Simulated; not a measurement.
Relaxed structures of C2H4NSi (charge -1), singlet (PBE0-D4/def2-TZVPD; forces vanish, vibrations not checked; lower isomers may exist, and structures with a doubtful reference or unclear bonds are left out; Å). Basis: def2-TZVPPD; cores frozen in the correlated methods.

Q: Rank them by CCSD(T) energy, lowest first, and give each one's height above the lowest. Links in brackets join atoms within 1.22 times the sum of their covalent radii (1.1 for two metals). (To be estimated.)
A.
C₂H₄NSi ([CH][C][NH][SiH2]), total charge -1
```
8
angstrom
C 0.0570 1.6595 -1.1799
C 0.2605 0.8472 -0.2998
Si -0.2257 -1.7711 0.7965
N 0.4639 -0.0522 0.6409
H -0.1405 2.3476 -1.9628
H 1.0825 0.2453 1.3775
H 0.0533 -2.2308 -0.6452
H -1.6952 -1.4257 0.4983
```
B.
C₂H₄NSi ([CH2][SiH][C][NH]), total charge -1
```
8
angstrom
C -0.3592 -1.6865 0.4201
C -0.0886 1.4276 -0.3308
Si 0.3453 -0.0907 0.5186
N -0.0340 2.2588 -1.2687
H 0.6539 2.0274 -1.9993
H 0.8360 0.3450 1.8647
H -0.6926 -2.1067 -0.5245
H -0.6819 -2.2238 1.3092
```
C.
C₂H₄NSi ([CH][C][SiH][NH2]), total charge -1
```
8
angstrom
C -0.0412 1.8106 -1.2634
C 0.3161 0.9816 -0.4424
Si 1.0270 -0.3669 0.7020
N -0.2529 -1.6473 0.6202
H -0.3414 2.5357 -1.9835
H 0.5550 0.3354 1.9818
H -0.0596 -2.3291 -0.1006
H -1.2030 -1.3199 0.4860
```
D.
C₂H₄NSi ([C][C][SiH2][NH2]), total charge -1
```
8
angstrom
C 0.0492 1.8743 -1.4028
C 0.3806 1.0611 -0.5154
Si 0.7824 -0.1580 0.7087
N -0.1094 -1.6818 0.6448
H 2.2164 -0.5998 0.6561
H 0.5496 0.3171 2.1139
H 0.0275 -2.1543 -0.2416
H -1.1083 -1.5306 0.7303
```
E.
C₂H₄NSi ([CH][N][SiH][CH2]), total charge -1
```
8
angstrom
C -0.1250 2.1629 -1.2922
C -0.4511 -1.6551 0.4509
Si 0.1052 -0.0239 0.5764
N 0.1477 1.1942 -0.5096
H 0.7532 2.3276 -1.9939
H 0.7506 0.3823 1.8549
H -0.9292 -2.0862 -0.4208
H -0.2853 -2.3201 1.2931
```

A: The calculation gives: D (0.00 kcal/mol), C (5.52 kcal/mol), A (22.40 kcal/mol), E (40.93 kcal/mol), B (42.57 kcal/mol). Heights count from the lowest.

No T1 diagnostic of these runs exceeds 0.021. The restricted Hartree–Fock reference is unstable towards an unrestricted one at one or more of these structures.

For scale, one of the runs: CCSD(T)/def2-TZVPPD, 227 basis functions, launched by `dft run in.yaml --threads 2 --pin off --events-out ev --progress --plain --max-ram 4352MiB`. The run took 40 s on 2 CPU threads of an AMD EPYC 9B45 (shared host), with 3.8 GiB of host memory at its peak.
